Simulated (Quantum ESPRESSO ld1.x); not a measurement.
Problem. Charge is removed step by step from the 4d3/2 level of Nb, starting from [Kr] 4d(3/2: 4, 5/2: 0) 5s1. Calculated with ld1.x of Quantum ESPRESSO 7.5: Dirac Kohn-Sham, PBE, spin-unpolarised, spherical densities, point nucleus. At the starting occupation the eigenvalue is -3.061 eV. Estimate the energy to remove one whole electron from this level, the eigenvalue at the end, and how far E(n) bends from a straight line.

Solution. Delta-SCF 7.053 eV; final eigenvalue -11.454 eV; the deviation from the straight line is -1.052 eV at 0.5 electron removed, the largest on the grid computed. Slater's transition state (half an electron removed) gives 6.951 eV. Integrating minus the eigenvalue over the occupation (Janak's theorem) gives 7.053 eV. The mean slope of the eigenvalue, de/dn, is 8.39 eV per electron.

Time and hardware: 9 timed runs behind this needed 0.78 to 1.4 s of wall time each (median 0.95 s), on one thread (processor not recorded).
